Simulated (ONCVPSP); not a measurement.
Pseudopotential generation for In: ONCV, PBEsol, scalar-relativistic.

The input file (ONCVPSP 4.0.1):

```
# ATOM AND REFERENCE CONFIGURATION
# atsym  z   nc   nv     iexc    psfile
  In 49.00    8    3  -116133      upf
#
#   n    l    f
    1    0    2.00
    2    0    2.00
    2    1    6.00
    3    0    2.00
    3    1    6.00
    3    2   10.00
    4    0    2.00
    4    1    6.00
    4    2   10.00
    5    0    2.00
    5    1    1.00
#
# PSEUDOPOTENTIAL AND OPTIMIZATION
# lmax
    2
#
#   l,   rc,      ep,       ncon, nbas, qcut
    0    1.70    0.00    4    7    4.40
    1    2.60    0.00    4    8    3.60
    2    1.70    0.00    4    9    9.00
#
# LOCAL POTENTIAL
# lloc, lpopt,  rc(5),   dvloc0
    4    4    1.50    3.00
#
# VANDERBILT-KLEINMAN-BYLANDER PROJECTORs
# l, nproj, debl
    0    3    1.00
    1    2    3.60
    2    2    2.70
#
# MODEL CORE CHARGE
# icmod, fcfact, rcfact
    2    0.65    0.85
#
# LOG DERIVATIVE ANALYSIS
# epsh1, epsh2, depsh
   -2.00    5.00    0.02
#
# OUTPUT GRID
# rlmax, drl
    6.00    0.01
#
# TEST CONFIGURATIONS
# ncnf
    4
# nvcnf
#   n    l    f
    3
    4    2   10.00
    5    0    2.00
    5    1    0.00
#
    3
    4    2   10.00
    5    0    1.00
    5    1    0.00
#
    3
    4    2   10.00
    5    0    0.00
    5    1    0.00
#
    3
    4    2    9.00
    5    0    2.00
    5    1    2.00
#
```

Command:

```bash
oncvpsp.x < In.dat > In.out
```

Output (shortened: citation, most of the input echo, consistency checks and plot data are left out):

```
ONCVPSP  (Optimized Norm-Conservinng Vanderbilt PSeudopotential)
scalar-relativistic version 4.0.1

#   n    l    f        energy (Ha)
    1    0    2.00    -1.0194076E+03
    2    0    2.00    -1.5264411E+02
    2    1    6.00    -1.3702983E+02
    3    0    2.00    -2.8956103E+01
    3    1    6.00    -2.3843689E+01
    3    2   10.00    -1.5901079E+01
    4    0    2.00    -4.3917621E+00
    4    1    6.00    -2.8671388E+00
    4    2   10.00    -6.8321115E-01
    5    0    2.00    -3.0339436E-01
    5    1    1.00    -9.2565095E-02

Reference configufation results
  iterations    23
  all-electron total energy (Ha)   -5.87895926D+03

Begin loop to  construct optimized pseudo wave functions
and semi-local pseudopoentials for all angular momenta

   Wellstate for l =  0  n =  6
     eigenvalue =   0.6966
     asymptotic potential =   1.1966
     half-point radius =  4.1406

   Wellstate for l =  0  n =  7
     eigenvalue =   1.6966
     asymptotic potential =   2.1966
     half-point radius =  4.4696

Calculating optimized projector #   1

 for l=   0

    Fraction of norm inside rc  0.150025
    Optimizing pswf for qcut=   4.41 a_B^-1,  ecut=   9.71 Ha

optimize: ERROR ps0norm > uunorm, code will stop
```

The run stopped because the continuity conditions at rc already need more norm inside rc than the all-electron wave has, so norm conservation cannot be met.

The run took about 0.25 s on one core of a shared server CPU.
